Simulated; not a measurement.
Question: Method: scalar-relativistic Kohn-Sham, exchange-only LDA, spin-polarised, spherical densities, finite nucleus; open shells are filled with parallel spins first (spin-orbit coupling, left out, can overturn this in heavy ions); Fermi nuclear charge, rms radius of each element as measured or else 0.836 A^(1/3) + 0.57 fm; computed with a radial shooting solver on a logarithmic mesh with Libxc functionals. Response by self-consistent Sternheimer equations with the Hartree and adiabatic exchange-only LDA kernel, the relativistic mass of each level held fixed and spin-orbit coupling left out. For heavy and open-shell atoms this level of theory can miss by tens of per cent. Rank Db, Ir, Sb, N3+, As, No2+, Pd, Sm3+ (NIST ground configurations) by static dipole polarisability, largest first.

Answer: Db 85.18, Sb 52.36, Ir 49.71, As 36.61, Pd 35.02, No2+ 9.003, Sm3+ 6.476, N3+ 2.094 bohr^3.

Timing: 8 timed runs behind this took 0.19 to 6.5 s of wall time each (median 1.7 s), on one thread (processor not recorded).
